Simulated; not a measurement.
```yaml
crystal:
  periodic: [true, true, true]
  atoms:
    - {symbol: C, position_ang: [-0.965724, 0.630654, 0.060580]}
    - {symbol: N, position_ang: [0.039467, -0.298663, 0.252637]}
    - {symbol: C, position_ang: [-0.169368, -1.077608, 1.381946]}
    - {symbol: Si, position_ang: [1.413034, -0.582109, -0.627939]}
    - {symbol: N, position_ang: [1.351274, 0.590211, -1.786357]}
    - {symbol: H, position_ang: [-0.969253, 1.363944, 0.818140]}
    - {symbol: H, position_ang: [-0.869759, 1.116478, -0.861219]}
    - {symbol: H, position_ang: [-1.910694, 0.164373, 0.069744]}
    - {symbol: H, position_ang: [0.609592, -1.772844, 1.486788]}
    - {symbol: H, position_ang: [-0.201235, -0.490110, 2.256480]}
    - {symbol: H, position_ang: [-1.077737, -1.608306, 1.319077]}
    - {symbol: H, position_ang: [0.721166, 1.315898, -1.900346]}
    - {symbol: H, position_ang: [2.048822, 0.614677, -2.455227]}
basis:
  gaussian: {orbitals: def2-TZVPD, final_grid: {core_spheres: 5, valence_spheres: 4, degree: 11}}
hamiltonian: {xc: {name: B2GP-PLYP}}
scf: {lower_state_search: off}
output: {forces: true}
```

```sh
$ dft run in.yaml --threads 4 --pin off --events-out ev --progress --plain --max-ram 10444MiB
```

Task: How does the program answer? (Best estimate.)

Result: Computed: The input was rejected before any iteration.
```
Error: YAML parse error: error: line 2 column 3: crystal: missing field `lattice` (a structure is typed as `lattice` and `atoms`, a molecule's as `atoms` in Å alone, or read from a run's directory, `checkpoint`)
 --> <input>:2:3
1 | crystal:
2 |   periodic: [true, true, true]
3 |   atoms:
4 |     - {symbol: C, position_ang: [-0.965724, 0.630654, 0.060580]}
```
